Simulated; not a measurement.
Reactions of `[AlH2][CH]1N[SiH2]1`.

Calculated with an electronic-structure code (gas phase, PBE0-D4/def2-TZVP geometries, no zero-point term in ΔE). CCSD(T)/CBS is the MP2 limit (def2-TZVPP, def2-QZVPP) plus CCSD(T) − MP2 in def2-TZVPP, frozen cores. This one scheme is used for every species. Each species was taken in one conformer, which may not be the lowest.

| reaction | CCSD/CBS(def2) (eV) | CCSD(T)/CBS(def2) (eV) |
| --- | --- | --- |
| `[AlH2][CH]1N[SiH2]1` + `N=C=O` → `O=C=[N][AlH2]` + `C1N[SiH2]1` | -1.48 | -1.42 |
| `[AlH2][CH]1N[SiH2]1` + `C[SiH](N)Cl` → `C[SiH](Cl)[NH][AlH2]` + `C1N[SiH2]1` | -1.01 | -0.98 |
| `[AlH2][CH]1N[SiH2]1` + `N=C(N)O` → `N/C(O)=[N]\[AlH2]` + `C1N[SiH2]1` | -1.04 | -1.01 |
| `[AlH2][CH]1N[SiH2]1` + H₂O → `OC1N[SiH2]1` + `[AlH3]` | 0.97 | 1.01 |
| `[AlH2][CH]1N[SiH2]1` → `[AlH2][N]1C[SiH2]1` | -1.12 | -1.08 |
| `[AlH2][CH]1N[SiH2]1` + `BS` → `B[S][AlH2]` + `C1N[SiH2]1` | -0.98 | -0.95 |

Largest T1 diagnostic: 0.018, for `N=C=O`.

Wall times of runs on species here: PBE0-D4/def2-TZVP vibrational analysis (12 runs), 0.8 s to 2.9 min each. They ran on 2 threads of various AMD EPYC, Arm Neoverse and Intel Xeon processors (where recorded), plus one NVIDIA H100 GPU for one of the runs. Some shared hosts and GPUs; development build.
